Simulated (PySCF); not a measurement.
Cost of one run: core-ionisation job, `[BH3-][N+]#CCC#N`.

Method: delta-SCF UKS SCAN, pcX-1 on the ionised atom, pcseg-1 elsewhere, spin-free X2C (PySCF 2.14.0). Geometry: PBE0-D3(BJ)/def2-SVP. Work: ΔSCF core ionisation, 6 holes, density fitting. The command runs a driver script over a list of jobs; the input below is this job's line of settings and its coordinates in Å.

Command:
```bash
OMP_NUM_THREADS=1 python probes_run.py task.json out
```

Input:
```
{"job": {"kind": "xps", "basis": "pcX-1"}, "charge": 0, "multiplicity": 1}
B      2.386344    -0.129988     0.168160
N      0.866874    -0.171578     0.041878
C     -0.278601    -0.212342    -0.051388
C     -1.729066    -0.305111    -0.157504
C     -2.354013     0.944159    -0.588146
N     -2.867825     1.921322    -0.927437
H      2.627542    -0.468499     1.318298
H      2.805130    -0.920960    -0.665206
H      2.704350     1.026430    -0.066845
H     -2.140084    -0.602349     0.822783
H     -1.984084    -1.107886    -0.870778
```

Hardware: an Arm Neoverse N1 with one thread, on a shared host. PySCF's memory limit was set to 1760 MB.

Task: How large is the largest of the mixed bases?

Result: 119 functions.

Task: Estimate the wall time.

Result: About 49 s. The run took 127 SCF cycles in all, 8.2 s a hole on average.

Task: How much memory does it need at the peak?

Result: About 0.51 GiB. Peak memory is the resident size of the whole Python process, interpreter and libraries included.

Task: At this speed, how long would 500 such jobs take on 16 cores, one job a core?

Result: 500/16 gives 32 rounds of 49 s, about 26 min of wall time and 6.8 core-hours, if the jobs don't slow each other.

The host was shared with other jobs, so the times are rough.
